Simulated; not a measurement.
O2, charge +1, doublet, geometry from GFN2-xTB (a state made from the parent by changing its charge; the spin is typed, not shown lowest).

The input:
Input:
```yaml
crystal:
  periodic: [false, false, false]
  atoms:
    - {symbol: O, position_ang: [-0.00000000, -0.00000000, -0.54957278]}
    - {symbol: O, position_ang: [0.00000000, 0.00000000, 0.54957278]}
basis:
  gaussian:
    orbitals: def2-SVP
hamiltonian:
  xc: {name: B97M-V}
total_charge: 1
magnetization: {spin_polarized: true, initial_magnetization: 1}
```

What does this run give for the number of basis functions, total energy, <S^2>?


- number of basis functions = 28
- total energy = -149.6902 Eh
- <S^2> = 0.752
